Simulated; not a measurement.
Reactions of GaH6NO2Si (`[NH2][GaH][O][SiH2]O`).

Program: an electronic-structure code. Geometries: PBE0-D4/def2-TZVP. ΔE: electronic, gas phase. CCSD(T)/CBS is the MP2 limit (def2-TZVPP, def2-QZVPP) plus CCSD(T) − MP2 in def2-TZVPP, frozen cores. This one scheme is used for every species. Functionals use def2-TZVPP. For Br, Ga, Se outer-core shells are correlated without core-valence functions, which leaves a few kJ/mol of doubt a bond. Scalar relativity is left out up to krypton. Each species was taken in one conformer, which may not be the lowest.

```
                                                                          reaction  r2SCAN-D4 (kJ/mol)  CCSD/CBS(def2) (kJ/mol)  ωB97X-V (kJ/mol)
                    `[NH2][GaH][O][SiH2]O` + H₂Se → `[NH2][GaH][SeH]` + `O[SiH2]O`                 -26                      -25               -21
    `[NH2][GaH][O][SiH2]O` + `N[SiH](O)F` → `O[SiH2]N[SiH](O)F` + `[NH2][GaH][OH]`                  63                       62                61
          `[NH2][GaH][O][SiH2]O` + fluoromethane → `[NH2][GaH][CH2]F` + `O[SiH2]O`                 113                      113               113
                              `[NH2][GaH][O][SiH2]O` → `[NH2][GaH][OH]` + `O[SiH]`                 334                      320               327
                      `[NH2][GaH][O][SiH2]O` + HBr → `[NH2][GaH][Br]` + `O[SiH2]O`                 -56                      -56               -54
             `[NH2][GaH][O][SiH2]O` + `C[SeH]` → `C[Se][SiH2]O` + `[NH2][GaH][OH]`                  69                       72                72
    `[NH2][GaH][O][SiH2]O` + `O[SiH](F)F` → `O[SiH2]O[SiH](F)F` + `[NH2][GaH][OH]`                   9                        5                 9
                   `[NH2][GaH][O][SiH2]O` + SiH₄ → `[NH2][GaH][SiH3]` + `O[SiH2]O`                  60                       64                66
        `[NH2][GaH][O][SiH2]O` + `N[SiH2]N` → `N[SiH2]N[SiH2]O` + `[NH2][GaH][OH]`                  61                       59                60
`[NH2][GaH][O][SiH2]O` + `S[SiH](Cl)Cl` → `O[SiH2]S[SiH](Cl)Cl` + `[NH2][GaH][OH]`                  52                       59                56
```

Task: Give the CCSD(T)/CBS values in the same order. (Best estimate.)

Result: Computed: -25, 61, 112, 320, -54, 69, 7, 64, 58, 55 kJ/mol.

Largest T1 diagnostic: 0.016, for `O[SiH]`.

Wall times of runs on species here (2 to 13 atoms): PBE0-D4/def2-TZVPP single point (22 runs), 0.3 to 14 s each on 2 to 4 threads, plus one NVIDIA H100 GPU for 2 of the runs; wB97X-V/def2-TZVPP single point (22 runs), 0.95 to 17 s each on 2 to 4 threads, plus one NVIDIA H100 GPU for 2 of the runs; CCSD(T)/def2-TZVPP single point (22 runs), 0.89 s to 5.2 min each on 2 to 4 threads, plus one NVIDIA H100 GPU for 4 of the runs; PBE0-D4/def2-TZVP vibrational analysis (15 runs), 3.5 s to 1.9 min each on 2 to 4 threads. They ran on various AMD EPYC, Arm Neoverse and Intel Xeon processors (where recorded). Some hosts and some GPUs were shared, so the times are rough. The program was a development build.
